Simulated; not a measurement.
All-electron atom: Np46+ in [Kr] 4d10 4f1. Calculated with a radial shooting solver on a logarithmic mesh with Libxc functionals: scalar-relativistic Kohn-Sham, LB94 model potential, spin-polarised, spherical densities, finite nucleus; open shells are filled with parallel spins first (spin-orbit coupling, left out, can overturn this in heavy ions); Fermi nuclear charge, rms radius 5.7436 fm.

Normalised radial functions P(r) = r R(r), r in bohr:

| r | 4s up |
|---|---|
| 0.001106 | 0.3449 |
| 0.001406 | 0.3972 |
| 0.001787 | 0.4524 |
| 0.002272 | 0.5081 |
| 0.002888 | 0.5600 |
| 0.003642 | 0.6005 |
| 0.00463 | 0.6235 |
| 0.005886 | 0.6150 |
| 0.007483 | 0.5601 |
| 0.009513 | 0.4426 |
| 0.01209 | 0.2499 |
| 0.01537 | -0.0200 |
| 0.01954 | -0.3466 |
| 0.02484 | -0.6737 |
| 0.03158 | -0.9028 |
| 0.04015 | -0.9050 |
| 0.05104 | -0.5714 |
| 0.06489 | 0.0939 |
| 0.08249 | 0.8750 |
| 0.1049 | 1.3425 |
| 0.1333 | 1.0574 |
| 0.1681 | -0.0007 |
| 0.2137 | -1.3716 |
| 0.2717 | -2.1660 |
| 0.3454 | -1.9559 |
| 0.4391 | -1.1354 |
| 0.5582 | -0.4136 |
| 0.7096 | -0.0871 |
| 0.902 | -0.0094 |

4s up: eigenvalue -3355.1 eV, 3 radial nodes at r = 0.0151, 0.0630, 0.168 bohr, <r> = 0.298 bohr, 90 % of the charge inside 0.423 bohr.

The run behind this took 0.41 s (wall time) on one thread (processor not recorded).
